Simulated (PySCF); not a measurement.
**Computed vibrations of RaH2**

RaH2 (singlet). PySCF 2.14.0, RKS PBE0, Ra CRENBL with ECP78, H def2-SVP; non-relativistic Hamiltonian with scalar-relativistic core potentials where named; density fitting; no spin-orbit coupling. Central differences of gradients.

```xyz
3

Ra    0.0000    0.0000   -0.0123
H     1.9158    0.0000    1.3737
H    -1.9158    0.0000    1.3737
```

Run from Python with OMP_NUM_THREADS=2. Where DIIS fails, smearing, a level shift and second-order steps follow.
It took 2.5 s on 2 threads of Arm Neoverse V1 (shared host).

Q: What are the harmonic wavenumbers and infrared intensities?

A: Modes are labelled in C2v; negative numbers are unstable modes, those under 60 cm⁻¹ near the noise; a finer grid moves soft modes by up to 10 cm⁻¹.
```csv
cm⁻¹,km/mol,symmetry
397,139.5,a1
1108,1181.3,b2
1148,470.9,a1
```

Q: Is this a minimum?

A: Yes. Ideal gas at 298.15 K and 1 bar: S = 247.8 J/(mol K), Cp = 41.6 J/(mol K), H − H(0 K) = 10.9 kJ/mol (rigid rotor, harmonic modes, spin degeneracy alone).
